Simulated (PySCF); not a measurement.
# Spin-rotation constants: SMILES C=CCCC(=O)C(F)(F)F, C₆H₇F₃O

Geometry:
| atom | x (Å) | y (Å) | z (Å) |
| --- | --- | --- | --- |
| C1 | -3.113 | 0.021 | -0.320 |
| C2 | -2.110 | 0.397 | 0.449 |
| C3 | -0.901 | -0.439 | 0.726 |
| C4 | 0.366 | 0.250 | 0.213 |
| C5 | 1.598 | -0.551 | 0.480 |
| O6 | 1.679 | -1.593 | 1.057 |
| C7 | 2.881 | 0.129 | -0.103 |
| F8 | 3.988 | -0.564 | 0.139 |
| F9 | 2.779 | 0.283 | -1.434 |
| F10 | 3.049 | 1.358 | 0.414 |
| H11 | -3.966 | 0.652 | -0.496 |
| H12 | -3.125 | -0.943 | -0.803 |
| H13 | -2.120 | 1.370 | 0.925 |
| H14 | -1.000 | -1.415 | 0.249 |
| H15 | -0.802 | -0.600 | 1.802 |
| H16 | 0.297 | 0.427 | -0.866 |
| H17 | 0.492 | 1.231 | 0.684 |

The calculation used GIAO BHandHLYP/pcSseg-1 magnetisability, rotational g tensor and spin-rotation constants, non-relativistic, gas phase (PySCF). Geometry: GFN2-xTB.

(1) Give the nuclear spin-rotation constants along the inertial axes (H = +C I·J) beside the isotropic shieldings.

Results:

(1) Rotational constants 2.8866, 0.6005, 0.5602 GHz. A star marks the isotopologue with that one atom substituted, in its own axes.
```tsv
atom	isotope	Caa (kHz)	Cbb (kHz)	Ccc (kHz)	mean (kHz)	σ (ppm)
F8	19F	2.776	0.751	0.512	1.346	289.2
F9	19F	4.313	0.593	0.514	1.807	273.3
F10	19F	4.098	0.630	0.518	1.749	273.6
H11	1H	0.022	-0.023	-0.056	-0.019	26.6
H12	1H	-0.298	-0.040	0.023	-0.105	26.4
H13	1H	-0.297	-0.036	0.024	-0.103	25.9
H14	1H	-0.281	-0.048	-0.004	-0.111	29.7
H15	1H	-0.279	-0.028	-0.022	-0.109	29.4
H16	1H	-0.292	-0.023	-0.028	-0.114	29.2
H17	1H	-0.292	-0.045	-0.006	-0.114	29.0
C1	13C*	0.849	0.169	0.185	0.401	62.0
C2	13C*	0.922	0.181	0.216	0.440	40.3
C3	13C*	0.492	0.093	0.091	0.225	154.9
C4	13C*	0.427	0.121	0.099	0.215	146.9
C5	13C*	1.656	0.257	0.137	0.683	-12.4
O6	17O*	-1.969	-0.658	-0.006	-0.877	-331.3
C7	13C*	0.869	0.165	0.169	0.401	65.0
```
For the geometry as given, no vibrational averaging.

Cost: the PySCF run behind this (17 atoms in its input) took 68 s of wall time on one thread of Arm Neoverse N1, with a peak memory of 0.93 GiB. The host was shared, so the time is rough.
